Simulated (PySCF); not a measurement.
Mean harmonic wavenumber (cm⁻¹) of eight silicon and germanium compounds: PBE-D3(BJ) beside B3LYP-D3(BJ), computed with PySCF for isolated molecules in the bases named; differences from unrounded values. The eight are the first of their class met in an unordered collection, after screening for sound electronic states; none was chosen by its value. Each level has its own optimised geometry.

```json
[
 {"molecule": "C3H8OSi2, SMILES [SiH3][C@H]1OC=C[SiH2]1", "basis": "def2-SVP", "B3LYP-D3(BJ)": "1176", "PBE-D3(BJ)": "…", "difference": "…"},
 {"molecule": "CH8N2Si3, SMILES N[Si@@H]1N=C([SiH3])[SiH2]1", "basis": "def2-SVP", "B3LYP-D3(BJ)": "1057", "PBE-D3(BJ)": "1022", "difference": "-34"},
 {"molecule": "CH3Cl2FGe, SMILES [F][Ge]([Cl])([CH3])[Cl]", "basis": "def2-SVP", "B3LYP-D3(BJ)": "1015", "PBE-D3(BJ)": "…", "difference": "…"},
 {"molecule": "ClH6NSi2, SMILES N[SiH2][SiH2]Cl", "basis": "def2-SVP", "B3LYP-D3(BJ)": "1128", "PBE-D3(BJ)": "1098", "difference": "-30"},
 {"molecule": "C2H5FO2Si, SMILES C[Si@H](F)OC=O", "basis": "def2-SVP", "B3LYP-D3(BJ)": "1187", "PBE-D3(BJ)": "1152", "difference": "-35"},
 {"molecule": "Ge(AsH2)(F)3 (AsF3GeH2), SMILES [F][Ge]([AsH2])([F])[F]", "basis": "def2-SVP", "B3LYP-D3(BJ)": "675", "PBE-D3(BJ)": "653", "difference": "-22"},
 {"molecule": "CH10O2Si3, SMILES O([SiH2][SiH3])[Si@@H](O)C", "basis": "def2-SVP", "B3LYP-D3(BJ)": "1120", "PBE-D3(BJ)": "…", "difference": "…"},
 {"molecule": "CH8Cl2Si3, SMILES [SiH3]C[Si]([SiH3])(Cl)Cl", "basis": "def2-SVP", "B3LYP-D3(BJ)": "989", "PBE-D3(BJ)": "959", "difference": "-30"}
]
```

Question: Complete the blanks. (Estimate from the structure and the level; the computed values follow.)

Answer: 
- C3H8OSi2, SMILES [SiH3][C@H]1OC=C[SiH2]1, PBE-D3(BJ): 1140
- C3H8OSi2, SMILES [SiH3][C@H]1OC=C[SiH2]1, difference: -37
- CH10O2Si3, SMILES O([SiH2][SiH3])[Si@@H](O)C, PBE-D3(BJ): 1088
- CH10O2Si3, SMILES O([SiH2][SiH3])[Si@@H](O)C, difference: -33
- CH3Cl2FGe, SMILES [F][Ge]([Cl])([CH3])[Cl], PBE-D3(BJ): 990
- CH3Cl2FGe, SMILES [F][Ge]([Cl])([CH3])[Cl], difference: -26

PBE-D3(BJ) lies below B3LYP-D3(BJ) in 8 and above it in 0 of the eight; the mean signed difference is -31 and the largest -37 cm⁻¹.
